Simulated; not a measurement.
Consider the redistribution: `[OH][AlH][SiH2][SeH]` + `NCN[SiH3]` → `[OH][AlH][CH2]N[SiH3]` + `N[SiH2][SeH]`.

Isolated molecules relaxed with PBE0-D4/def2-TZVP; ΔE leaves out vibrations. CCSD(T)/CBS adds triple-zeta CCSD(T) − MP2 to the extrapolated MP2 energy (def2 sets, frozen cores). Functionals use def2-TZVPP. B3LYP here is the variant with VWN-RPA as its local correlation; programs differ in this. For Se outer-core shells are correlated without core-valence functions, which leaves a few kJ/mol of doubt a bond. Scalar relativity is left out up to krypton. One conformer a species, not always the lowest.

```
             level  ΔE (kJ/mol)  difference from CCSD(T)/CBS
            PBE-D4        -77.2                         14.2
           PBE0-D4        -80.0                         11.4
          B3LYP-D4        -87.8                          3.6
           ωB97X-V        -86.0                          5.4
            B2PLYP        -89.5                          1.9
               PBE        -74.8                         16.6
   CCSD/def2-TZVPP        -86.5                          4.9
CCSD(T)/def2-TZVPP        -87.0                          4.4
     HF/def2-QZVPP        -83.7                          7.7
     MP2/CBS(def2)       -102.6                        -11.2
       CCSD(T)/CBS        -91.4                            0
```

Largest T1 diagnostic among the species: 0.012.

In def2-TZVPP, CCSD(T) changes the Hartree–Fock value by −5.5 kJ/mol (the triples alone add −0.6 kJ/mol) and MP2 changes it by −16.6 kJ/mol. From PBE to PBE0 (25 % exact exchange), in def2-TZVPP and without D4, ΔE moves by −3.2 kJ/mol.

CCSD(T)/CBS has its own doubt, a few kJ/mol and more with outer-core shells, so smaller differences from it don't rank the levels.

Wall-clock times of runs on species here (8 to 13 atoms): PBE-D4/def2-TZVPP single point (4 runs), 2.1 to 3.7 s each; PBE0-D4/def2-TZVPP single point (4 runs), 2.4 to 4.6 s each; wB97X-V/def2-TZVPP single point (4 runs), 6 to 12 s each; MP2/def2-QZVPP single point (4 runs), 17 to 38 s each; CCSD(T)/def2-TZVPP single point (4 runs), 86 s to 4.9 min each; PBE0-D4/def2-TZVP vibrational analysis (2 runs), 2 to 2.2 min each. They ran on 2 to 4 threads of Arm Neoverse V1 or Arm Neoverse V2. The hosts were shared, and the program was a development build.
